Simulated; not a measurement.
Coulomb parameter of the 5f shell of the fermium ion Fm3+ in the model configuration [Rn] 5f10 7p1, as a second difference U = [E(n + 0.25) + E(n - 0.25) - 2 E(n)] / (0.25)^2 with all orbitals relaxed. "Bare": the charge of the atom changes with n. "Screened": the 7p shell takes up the change at fixed total charge, which measures U(5f,5f) + U(7p,7p) - 2 U(5f,7p). All-electron calculation, scalar-relativistic Kohn-Sham, PBE, spin-unpolarised, spherical densities, finite nucleus; Fermi nuclear charge, rms radius 5.89 fm (estimated from 0.836 A^(1/3) + 0.57 fm). Program: a radial shooting solver on a logarithmic mesh with Libxc functionals.

| case | configuration | E - E(n) (eV) |
|---|---|---|
| start | [Rn] 5f10 7p1 | 0.000 |
| bare +0.25 | [Rn] 5f10.25 7p1 | -10.339 |
| bare -0.25 | [Rn] 5f9.75 7p1 | 11.370 |
| screened +0.25 | [Rn] 5f10.25 7p0.75 | -5.735 |
| screened -0.25 | [Rn] 5f9.75 7p1.25 | 6.140 |

U(bare) = 16.497 eV, U(screened by 7p) = 6.487 eV, against the Slater integral F0(5f,5f) = 24.093 eV with frozen orbitals.

Time and hardware: 5 timed runs behind this needed 0.18 s of wall time each, on one thread (processor not recorded).
